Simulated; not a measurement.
Reaction (isomerisation): `CC[SiH2]SC` → `CCS[SiH2]C`

Program: an electronic-structure code. Geometries: PBE0-D4/def2-TZVP. ΔE: electronic, gas phase. CCSD(T)/CBS is the MP2 limit (def2-TZVPP, def2-QZVPP) plus CCSD(T) − MP2 in def2-TZVPP, frozen cores. One conformer a species, not always the lowest.

| level | ΔE (kcal/mol) |
| --- | --- |
| HF/def2-TZVPP | -3.2 |
| MP2/CBS(def2) | -3.3 |

(1) What does CCSD(T)/CBS give? (An estimate is asked.)

Largest T1 diagnostic among the species: 0.010.

Results:

(1) The program gave: -3.1 kcal/mol. The listed levels differ from it by -0.1, -0.2 kcal/mol.

CCSD(T)/CBS has its own doubt, a few kJ/mol and more with outer-core shells, so smaller differences from it don't rank the levels.

Wall times of runs on species here: PBE0-D4/def2-TZVP relaxation (2 runs), 16 to 26 s each. They ran on one NVIDIA H100 GPU, with 2 threads of AMD EPYC 7R13. Shared hosts and GPUs; development build.
